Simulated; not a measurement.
One start relaxed at several levels (unnamed code in def2-TZVP; correlated levels with the program's default frozen cores; the program runs unrestricted): hydroxymethylene (HCOH, an isomer of formaldehyde), multiplicity 3. The ends found at multiplicity 1, quoted below, are singlet trans-HCOH, not formaldehyde.

```xyz
4

C      0.5601     0.3686    -0.3596
O     -0.6705     0.2935     0.3444
H      1.2510    -0.2613     0.1910
H     -1.1406    -0.4008    -0.1758
```
Charge 0, spin multiplicity 3.

MP2 started from a stationary point reached with r2SCANh/def2-TZVP; CCSD(T) started from a stationary point reached with r2SCANh/def2-TZVP. Bonds are judged by distance (1.2 times the sum of covalent radii, 1.32 for bridging hydrogen, 1.5 where pieces are held stiffly; atoms across a flat four-ring of two O, N, S or halogen bridges, and doubly bridged s-block atoms, are not joined).

The multiplicity alone is fixed; the levels may sit in different spatial states.

| level | first stationary point | lowering from it (kcal/mol) | final structure | point group | C–O bonds (Å) | C–H bonds (Å) | O–H bonds (Å) | lowest mode (cm⁻¹) | rough cost (core-s, shared machine) |
|---|---|---|---|---|---|---|---|---|---|
| r2SCANh | minimum | 0.0 | same bonds | C1 | 1.331 | 1.090 | 0.966 | 441 | 30 |
| CAM-B3LYP | minimum | 0.0 | same bonds | C1 | 1.326 | 1.090 | 0.968 | 440 | 20 |
| MP2 | minimum | 0.0 | same bonds | C1 | 1.338 | 1.087 | 0.969 | 392 | 30 (from a pre-relaxed start) |
| CCSD(T) | minimum | 0.0 | same bonds | C1 | 1.342 | 1.092 | 0.970 | 413 | 600 (from a pre-relaxed start) |

r2SCANh: At this level the state lies 15.4 kcal/mol above the end found at multiplicity 1, a state with doubts of its own.
r2SCANh: At the end point <S²> = 2.01.
CAM-B3LYP: At this level the state lies 23.2 kcal/mol above the end found at multiplicity 1.
CAM-B3LYP: At the end point <S²> = 2.00.
MP2: At this level the state lies 24.3 kcal/mol above the end found at multiplicity 1.
MP2, CCSD(T): At the end point <S²> of the reference = 2.01.
CCSD(T): At this level the state lies 26.4 kcal/mol above the end found at multiplicity 1.
